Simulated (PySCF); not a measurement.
B(H)3(HNMe2) (C₂H₁₀BN), SMILES B.CNC (of its parts, which are bonded in the computed structure), neutral, multiplicity 1.

The structure is a stationary point at PBE-D3(BJ)/def2-SVP. The isomer is the one that the SMILES or the coordinates give; other isomers of the formula were not compared.

Two levels are set side by side: TDA-PBE/def2-SVPD (PySCF) and TDA-PBE0/def2-SVPD (PySCF). Vertical, same geometry. The lowest singlet is HOMO→LUMO 100 % with PBE and HOMO→LUMO 97 % with the other functional; states are paired by order. Differences are taken from unrounded values.

```tsv
quantity	TDA-PBE
lowest singlet excitation (eV)	5.70
lowest triplet excitation (TDA) (eV)	5.64
```

### Question
These are the TDA-PBE values. What does TDA-PBE0 give? (Estimate from the structure and the level; the computed values follow.)

### Answer

| quantity | TDA-PBE0 | TDA-PBE minus TDA-PBE0 |
|---|---|---|
| lowest singlet excitation (eV) | 6.68 | -0.97 |
| lowest triplet excitation (TDA) (eV) | 6.56 | -0.92 |

A lower first singlet is the usual sign of a functional without exact exchange. Differences between two approximate levels are no errors against the true value.

Rough cost on one machine, each run with all the roots and properties that it gave: TDA-PBE0 against TDA-PBE within a factor of 2.
